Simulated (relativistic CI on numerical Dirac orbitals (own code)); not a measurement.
## Electric-dipole lines of Og15+

Computed by Dirac-Coulomb-Breit CI, separate exchange-only KLI orbitals for each configuration, model QED, unscaled Slater integrals (own radial code, finite nucleus).

CI space (outside the closed core [Xe] 4f14 5d10 5f14 6s2): 6p6 6d3, 6p6 6d2 7s, 6p6 6d2 6f, 6p5 6d4, 6p6 6d2 7p, 6p6 6d2 5g, 6p6 6d 7s 7p, 6p6 6d 6f 7s, 6p6 6d2 6g, 6p6 6d 5g 7p, 6p6 6d 7s2, 6p6 6f 7s2, 6p6 7s2 7p, 6p6 5g 7s2, 6p6 6g 7s2, 6p6 6d 5g2, 6p6 5g2 7s, 6p6 5g2 6f, 6p6 5g2 7p, 6p6 5g3, 6p6 5g2 6g, 6p6 6d 6f2, 6p6 6f2 7s, 6p6 6f3, 6p6 6f2 7p, 6p6 5g 6f2, 6p6 6f2 6g, 6p6 6d 5g 7s, 6p6 5g 6f 7s, 6p6 5g 7s 7p, 6p6 5g 6g 7s, 6p6 6d 7p2, 6p6 7s 7p2, 6p6 6f 7p2, 6p6 7p3, 6p6 5g 7p2, 6p6 6g 7p2. Double excitations out of closed p, d and f shells are left out; levels of such configurations are missing from the list, as are those of other unlisted configurations, and high levels can miss mixing partners.

| λ vac (nm) | Lower | Upper | A (s⁻¹) | log gf | S velocity/length |
| --- | --- | --- | --- | --- | --- |
| 14.226 | 6p6 6d3 4F_3/2 [1] | 6p5 6d4 4D°_1/2 [120] | 1.75e+11 | 0.03 | 0.70 |
| 14.294 | 6p6 6d3 4F_3/2 [1] | 6p5 6d4 4D°_1/2 [118] | 3.69e+11 | 0.35 | 0.67 |
| 14.622 | 6p6 6d3 4F_5/2 [2] | 6p6 6d2 6f 4F°_3/2 [185] | 1.08e+11 | 0.14 | 0.65 |
| 14.775 | 6p6 6d3 4P_3/2 [3] | 6p6 6d2 6f 4F°_3/2 [185] | 8.84e+10 | 0.06 | 0.62 |
| 14.810 | 6p6 6d3 2H_9/2 [6] | 6p5 6d4 2F°_7/2 [199] | 4.28e+10 | 0.05 | 0.65 |
| 14.860 | 6p6 6d3 4P_3/2 [3] | 6p6 6d2 6f 4F°_3/2 [177] | 4.95e+10 | -0.18 | 0.67 |
| 14.917 | 6p6 6d3 4P_1/2 [4] | 6p6 6d2 6f 4F°_3/2 [185] | 7.58e+10 | 0.00 | 0.74 |
| 16.154 | 6p6 6d3 2D_5/2 [7] | 6p6 6d2 7p 2P°_3/2 [138] | 6.49e+10 | 0.01 | 0.89 |
| 16.179 | 6p6 6d3 2G_7/2 [5] | 6p6 6d2 7p 4F°_5/2 [112] | 4.55e+10 | 0.03 | 0.89 |
| 16.209 | 6p6 6d3 2H_9/2 [6] | 6p6 6d2 7p 2G°_7/2 [113] | 4.99e+10 | 0.20 | 0.90 |
| 20.800 | 6p6 6d3 2G_7/2 [5] | 6p6 6d2 7p 2F°_7/2 [47] | 1.73e+10 | -0.05 | 0.67 |
| 20.852 | 6p6 6d3 2H_9/2 [6] | 6p6 6d2 7p 2F°_7/2 [47] | 2.62e+10 | 0.14 | 0.64 |
| 21.092 | 6p6 6d3 2G_7/2 [5] | 6p6 6d2 7p 2D°_5/2 [45] | 3.51e+10 | 0.15 | 0.66 |
| 21.150 | 6p6 6d3 4F_5/2 [2] | 6p6 6d2 7p 4F°_5/2 [41] | 2.03e+10 | -0.09 | 0.67 |
| 21.157 | 6p6 6d3 2H_9/2 [6] | 6p6 6d2 7p 2H°_9/2 [44] | 2.61e+10 | 0.24 | 0.68 |
| 21.214 | 6p6 6d3 4F_3/2 [1] | 6p6 6d2 7p 2D°_3/2 [35] | 5.09e+10 | 0.14 | 0.69 |
| 21.471 | 6p6 6d3 4P_3/2 [3] | 6p6 6d2 7p 4F°_5/2 [41] | 1.71e+10 | -0.15 | 0.69 |
| 21.613 | 6p6 6d3 2H_11/2 [13] | 6p6 6d2 7p 2G°_9/2 [59] | 2.93e+10 | 0.31 | 0.66 |
| 25.475 | 6p6 6d2 7s 4P_1/2 [22] | 6p6 6d2 7p 2P°_3/2 [138] | 4.91e+10 | 0.28 | 0.90 |
| 25.840 | 6p6 6d2 7s 4F_5/2 [21] | 6p6 6d2 7p 2G°_7/2 [113] | 4.43e+10 | 0.55 | 0.92 |

Terms are leading LS components. Brackets give the number of a level in order of energy, since labels repeat. The list gives strong lines, with weight on those to low levels, among the lowest 200 of 2350 levels, so that lines to higher ones, which can be the strongest, are missing. Levels whose partners in the same complex of configurations lie outside the list can be far off, and so can their lines. Rates are taken at the computed energies, electric ones in the length gauge. A velocity-to-length ratio far from 1 marks an uncertain rate.

At this charge energies of transitions that change n are usually good to better than 1 %, and those within a shell (Δn = 0) to a few per cent. Terms inside the open d or f shell come out 10 to 20 % too wide with unscaled integrals. Levels and lines within the n = 5 or 6 shells can be off by up to 10 % or somewhat more, and those that change n by about 2 %, since core polarisation is missing.

LS names give the leading component of a level, which can be under half, so a name can repeat, a term be missing and a line seem to break the LS rules.

Time and hardware: the run behind this took 5.1 s on one thread of Arm Neoverse V2. The host was shared, so the time is rough.
